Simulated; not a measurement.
Species: He+. Configuration: 1s1 (the NIST ground configuration).

Calculated with a radial shooting solver on a logarithmic mesh with Libxc functionals: Dirac Kohn-Sham, B86b exchange with PBE correlation, spin-unpolarised, spherical densities, finite nucleus; Gaussian nuclear charge, rms radius 1.6755 fm.

Energy parts (hartree):
| part | energy |
|---|---|
| total | -1.90823 |
| kinetic | 1.89393 |
| electron-nucleus | -3.89129 |
| Hartree | 0.60225 |
| exchange-correlation | -0.51310 |

Orbitals (lengths in bohr, moments of r in powers of bohr):
orbital,occ.,eigenvalue (hartree),<r>,<r^4>,small-component weight
1s1/2,1,-1.44273,0.7826,1.785,5.04e-05

The highest occupied level is 1s1/2 at -39.259 eV. The electron density at the nucleus is 2.466 e/bohr^3. The density falls to 0.001 e/bohr^3 at r = 2.03 bohr. For comparison, the ionisation energy in NIST's Atomic Spectra Database is 54.418 eV (theoretical). In exact Kohn-Sham theory the highest level is minus the ionisation energy, but local and semilocal functionals leave it too shallow, through self-interaction and a potential that decays too fast; potentials with the right tail come closer.

Beside tabulated values, note that spin-unpolarised runs miss the spin-polarisation part of the exchange energy of open shells.

The run behind this took 0.02 s of wall time on one thread (processor not recorded).
